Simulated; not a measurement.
All-electron atom: Sg4+ in [Rn] 5f14 6d2.

Method: scalar-relativistic Kohn-Sham, BLYP, spin-polarised, spherical densities, finite nucleus; open shells are filled with parallel spins first (spin-orbit coupling, left out, can overturn this in heavy ions); Fermi nuclear charge, rms radius 5.97 fm (estimated from 0.836 A^(1/3) + 0.57 fm); computed with a radial shooting solver on a logarithmic mesh with Libxc functionals.

Energy parts (eV):
part                       energy
total                 -1100776.25
kinetic                1394563.12
electron-nucleus      -2873678.91
Hartree                 395058.69
exchange-correlation    -16719.15

Orbitals (lengths in bohr, moments of r in powers of bohr; <r^-3> diverges for s and p1/2; r(90%) holds 90 % of the orbital's charge):
| orbital | occ. | eigenvalue (eV) | <r^-3> | <1/r> | r(90%) | <r^4> |
|---|---|---|---|---|---|---|
| 1s down | 1 | -165753.7 | - | 163.2 | 0.0205 | 8.797e-08 |
| 1s up | 1 | -165753.7 | - | 163.2 | 0.0205 | 8.797e-08 |
| 2s up | 1 | -32888.45 | - | 38.56 | 0.0718 | 0.00001112 |
| 2s down | 1 | -32888.40 | - | 38.56 | 0.0718 | 0.00001112 |
| 2p up | 3 | -25646.15 | 89240 | 29.09 | 0.0734 | 0.00001216 |
| 2p down | 3 | -25646.10 | 89240 | 29.09 | 0.0734 | 0.00001216 |
| 3s up | 1 | -8699.566 | - | 13.93 | 0.174 | 0.0003926 |
| 3s down | 1 | -8699.551 | - | 13.93 | 0.174 | 0.0003926 |
| 3p up | 3 | -6749.395 | 22930 | 11.35 | 0.189 | 0.0005379 |
| 3p down | 3 | -6749.379 | 22930 | 11.35 | 0.189 | 0.0005379 |
| 3d up | 5 | -5421.154 | 2179 | 10.31 | 0.179 | 0.0004270 |
| 3d down | 5 | -5421.119 | 2179 | 10.31 | 0.179 | 0.0004270 |
| 4s up | 1 | -2428.946 | - | 6.108 | 0.362 | 0.007440 |
| 4s down | 1 | -2428.901 | - | 6.108 | 0.362 | 0.007440 |
| 4p up | 3 | -1796.173 | 6483 | 5.115 | 0.403 | 0.01138 |
| 4p down | 3 | -1796.133 | 6482 | 5.115 | 0.403 | 0.01138 |
| 4d up | 5 | -1290.059 | 576.2 | 4.596 | 0.425 | 0.01388 |
| 4d down | 5 | -1290.012 | 576.2 | 4.596 | 0.425 | 0.01387 |
| 4f up | 7 | -798.5964 | 134.5 | 4.250 | 0.421 | 0.01323 |
| 4f down | 7 | -798.5520 | 134.5 | 4.250 | 0.421 | 0.01323 |
| 5s up | 1 | -619.6456 | - | 2.866 | 0.712 | 0.1137 |
| 5s down | 1 | -619.5364 | - | 2.866 | 0.712 | 0.1137 |
| 5p up | 3 | -412.7291 | 1764 | 2.390 | 0.821 | 0.2005 |
| 5p down | 3 | -412.6356 | 1764 | 2.390 | 0.821 | 0.2005 |
| 5d up | 5 | -233.9213 | 134.7 | 2.023 | 0.957 | 0.3659 |
| 5d down | 5 | -233.8289 | 134.7 | 2.024 | 0.956 | 0.3650 |
| 6s up | 1 | -131.3200 | - | 1.246 | 1.53 | 2.383 |
| 6s down | 1 | -130.7671 | - | 1.251 | 1.52 | 2.349 |
| 6p up | 3 | -80.6673 | 301.2 | 0.9621 | 1.93 | 6.026 |
| 6p down | 3 | -79.6209 | 306.3 | 0.9680 | 1.92 | 5.940 |
| 5f up | 7 | -70.3617 | 19.81 | 1.524 | 1.33 | 1.387 |
| 5f down | 7 | -70.0847 | 19.94 | 1.529 | 1.32 | 1.350 |
| 6d up | 2 | -40.7776 | 13.55 | 0.6673 | 2.76 | 24.71 |
| 6d down | 0 | -39.4402 | 13.53 | 0.6649 | 2.80 | 25.85 |

The highest occupied level is 6d up at -40.778 eV. Spin moment in Bohr magnetons: 2. The spin density at the nucleus is -64.52 e/bohr^3 (1s -0.27, 2s -3.46, 3s 1.27, 4s 2.07, 5s 0.51, 6s -64.64). Summed over all electrons, <r^2> = 45.93 bohr^2, which gives a Langevin (diamagnetic) susceptibility term of -36.4 x 10^-6 cm^3/mol. The electron density at the nucleus is 2.342e+07 e/bohr^3 (large components only). For comparison, the ionisation energy in NIST's Atomic Spectra Database is 47.2 eV (semi-empirical). In exact Kohn-Sham theory the highest level is minus the ionisation energy, but local and semilocal functionals leave it too shallow, through self-interaction and a potential that decays too fast; potentials with the right tail come closer. The density falls to 0.001 e/bohr^3 at r = 3.36 bohr.

The run behind this took 0.62 s (wall time) on one thread (processor not recorded).
